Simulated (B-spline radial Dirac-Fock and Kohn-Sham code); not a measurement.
# Compton profile of Ac⁸⁵⁺

System: the Ac⁸⁵⁺ ion, configuration [He] 2s2.

Calculated with an atomic code on a B-spline grid, using the impulse approximation on configuration-average Dirac-Fock orbitals. pz is in atomic units of momentum; subshell profiles are per electron, for a selection of subshells; open shells are spread over both j values by their weights.

```tsv
pz	J total	J 1s1/2	J 2s1/2
7	0.06142	0.00766	0.0230
10	0.05484	0.00755	0.0199
15	0.04242	0.00729	0.0139
20	0.03114	0.00694	0.00864
30	0.01728	0.00606	0.00258
40	0.01200	0.00509	0.000911
60	0.007987	0.00330	0.000695
100	0.003147	0.00124	0.000335
```

**Question.** What is the peak value J(0), and which subshell contributes most to it?

**Answer.** J(0) = 0.06882. The 2s1/2 subshell gives the largest part, 77 %.

Mean momentum ⟨p⟩ by subshell (a.u.): 1s1/2 105, 2s1/2 39.1.
